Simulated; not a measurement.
The numbers below are computed, except where a source is named.
Rn I, 86 electrons, occupied as [Rn].

Code: a radial shooting solver on a logarithmic mesh with Libxc functionals. Model: scalar-relativistic Kohn-Sham, LB94 model potential, spin-unpolarised, spherical densities, finite nucleus; Fermi nuclear charge, rms radius 5.6915 fm.

Energy parts (eV):
part                   energy
kinetic             736119.08
electron-nucleus  -1609691.29
Hartree             244225.92
(The LB94 potential has no energy functional, so no total or exchange-correlation energy is given.)

Orbitals (lengths in bohr, moments of r in powers of bohr; r(90%) holds 90 % of the orbital's charge):
orbital  occ.  eigenvalue (eV)  r(90%)
1s          2        -98866.21  0.0276
2s          2        -18028.51  0.0984
2p          6        -15300.28  0.0946
3s          2        -4433.362   0.239
3p          6        -3661.578   0.248
3d         10        -2919.248   0.233
4s          2        -1061.352   0.511
4p          6        -809.6446   0.552
4d         10        -531.7164   0.591
4f         14        -228.5435   0.635
5s          2        -209.2002    1.09
5p          6        -134.7979    1.24
5d         10         -52.8903    1.58
5f          0          -0.7333    28.1
6s          2         -27.2191    2.64
6p          6         -12.3117    3.64
6d          0          -2.2605    9.04
7s          0          -4.3963    7.59
7p          0          -2.3812    11.0

The highest occupied level is 6p at -12.312 eV. The electron density at the nucleus is 4.098e+06 e/bohr^3 (large components only). Summed over all electrons, <r^2> = 74.23 bohr^2, which gives a Langevin (diamagnetic) susceptibility term of -58.8 x 10^-6 cm^3/mol. The density falls to 0.001 e/bohr^3 at r = 4.52 bohr.

The calculation behind this needed 14 s of wall time on one thread (processor not recorded).
